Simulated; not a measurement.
All-electron atom: Ra3+ in [Hg] 6p5 (the NIST ground configuration). Calculated with a radial shooting solver on a logarithmic mesh with Libxc functionals: scalar-relativistic Kohn-Sham, r2SCAN, spin-unpolarised, spherical densities, finite nucleus; meta-GGA in the generalised Kohn-Sham scheme; Fermi nuclear charge, rms radius 5.7211 fm.

Unscreened Slater integrals over Kohn-Sham orbitals (cm^-1).

| integral | value |
|---|---|
| F0(6p,6p) | 99141 |
| F2(6p,6p) | 54606 |
| F0(6p,6s) | 107290 |
| G1(6p,6s) | 68172 |
| F0(6p,5d) | 120400 |
| F2(6p,5d) | 40568 |
| G1(6p,5d) | 13055 |
| G3(6p,5d) | 12149 |
| F0(6p,5p) | 123310 |
| F2(6p,5p) | 34060 |
| G0(6p,5p) | 5934.9 |
| G2(6p,5p) | 8163.9 |
| F0(6s,6s) | 119060 |
| F0(6s,5d) | 140180 |
| G2(6s,5d) | 25423 |
| F0(6s,5p) | 144690 |
| G1(6s,5p) | 12294 |
| F0(5d,5d) | 198820 |
| F2(5d,5d) | 105330 |
| F4(5d,5d) | 71398 |
| F0(5d,5p) | 215600 |
| F2(5d,5p) | 112120 |
| G1(5d,5p) | 139080 |
| G3(5d,5p) | 87471 |
| F0(5p,5p) | 238590 |
| F2(5p,5p) | 129060 |

Derived for the open shells (J is the average intra-shell exchange parameter used in DFT+U). 6p: J = F2/5 = 10920 cm^-1.

The calculation behind this took 0.13 s on one thread (processor not recorded).
